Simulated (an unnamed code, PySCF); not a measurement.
Mean bond length (Å) of eight silicon and germanium compounds: PBE-D3(BJ) beside ωB97X-D3(BJ), computed with the unnamed code and PySCF for isolated molecules in the bases named; differences from unrounded values. The eight are the first of their class met in an unordered collection, after screening for sound electronic states; none was chosen by its value. Each level has its own optimised geometry.

| molecule | basis | ωB97X-D3(BJ) | PBE-D3(BJ) | difference |
|---|---|---|---|---|
| C₂H₁₀O₂Si₂, SMILES [C@@H]([SiH2]O[SiH3])(C)O | def2-SVP | 1.401 | 1.413 | 0.012 |
| C₂H₄FNOSi, SMILES N#C[C@@H](F)[SiH2]O | def2-SVP | 1.403 | 1.414 | 0.011 |
| 1-silylprop-2-en-1-one (C3H6OSi), SMILES C=CC(=O)[SiH3] | def2-SVP | 1.374 | 1.385 | 0.010 |
| C3H6OSi, SMILES O=C1[SiH2]CC1 | def2-SVP | 1.414 | 1.425 | 0.011 |
| C₃H₇FSi, SMILES FC1C[SiH2]C1 | def2-SVP | 1.396 | 1.405 | 0.009 |
| C₃H₇ClOSi, SMILES [Si@@H](C(Cl)=C)(O)C | def2-SVP | 1.371 | 1.381 | 0.010 |
| C₂H₁₀O₂Si₂, SMILES C[C@@H](O[SiH3])[SiH2]O | def2-SVP | 1.403 | 1.415 | 0.012 |
| C4H5NSi, SMILES C#C[C@@H]([SiH3])C#N | def2-SVP | 1.386 | 1.396 | 0.009 |

PBE-D3(BJ) lies below ωB97X-D3(BJ) in 0 and above it in 8 of the eight; the mean signed difference is 0.010 and the largest 0.012 Å.
